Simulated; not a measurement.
Reactions of ClFH₄O₂Si₂, SMILES `O[SiH](F)[SiH](O)Cl`.

Isolated molecules relaxed with PBE0-D4/def2-TZVP; ΔE leaves out vibrations. CCSD(T)/CBS is the MP2 limit (def2-TZVPP, def2-QZVPP) plus CCSD(T) − MP2 in def2-TZVPP, frozen cores. This one scheme is used for every species, atoms too. Functionals use def2-TZVPP. Open shells (•) are unrestricted, without spin–orbit coupling. Spin–orbit coupling would lower the free atoms: a little for Cl, F, O, Si. One conformer a species, not always the lowest.

| reaction | CCSD(T)/CBS(def2) (eV) |
| --- | --- |
| `O[Si@H](Cl)[Si@@H](O)F` + `C=C` → `C=C[Si@H](O)[Si@@H](O)Cl` + H–F | 1.46 |
| `O[Si@H](Cl)[Si@@H](O)F` + NH₃ → `N[SiH](O)Cl` + `O[SiH2]F` | -0.94 |
| `O[Si@H](Cl)[Si@@H](O)F` + HCl → `O[Si@H](Cl)[Si@H](F)Cl` + H₂O | 0.04 |
| `O[Si@H](Cl)[Si@@H](O)F` + CH₄ → `C[Si@@H](O)[Si@H](O)Cl` + H–F | 1.55 |
| `O[Si@H](Cl)[Si@@H](O)F` + H₂ → `O[SiH](F)[SiH2]Cl` + H₂O | 0.78 |
| `O[Si@H](Cl)[Si@@H](O)F` + `O[Si](O)(F)F` → `O[SiH](Cl)O[Si](O)(F)F` + `O[SiH2]F` | ? |
| `O[Si@H](Cl)[Si@@H](O)F` → `O[Si](F)(Cl)O[SiH3]` | -1.53 |
| `O[Si@H](Cl)[Si@@H](O)F` → Cl• + F• + 4 H• + 2 O• + 2 Si• | ? |
| `O[Si@H](Cl)[Si@@H](O)F` → Cl• + `O[SiH][SiH](O)F`• | ? |
| `O[Si@H](Cl)[Si@@H](O)F` + H₂S → `O[SiH](S)Cl` + `O[SiH2]F` | -0.87 |

(1) Fill in the missing values. (Estimate.)

Largest T1 diagnostic: 0.015, for `O[SiH][SiH](O)F`•.

Results:

(1) The calculation gave: `O[Si@H](Cl)[Si@@H](O)F` + `O[Si](O)(F)F` → `O[SiH](Cl)O[Si](O)(F)F` + `O[SiH2]F`: -1.62 eV; `O[Si@H](Cl)[Si@@H](O)F` → Cl• + F• + 4 H• + 2 O• + 2 Si•: +38.78 eV; `O[Si@H](Cl)[Si@@H](O)F` → Cl• + `O[SiH][SiH](O)F`•: +4.95 eV.

Wall times of runs on species here (2 to 14 atoms): PBE0-D4/def2-TZVPP single point (20 runs), 0.05 to 11 s each on 2 to 4 threads, plus one NVIDIA H100 GPU for 3 of the runs; PBE0-D4/def2-TZVP relaxation (20 runs), 0.15 to 96 s each on 2 to 4 threads, plus one NVIDIA H100 GPU for 5 of the runs. They ran on various AMD EPYC and Arm Neoverse processors (where recorded). Some hosts and some GPUs were shared with other jobs. The program was a development build.
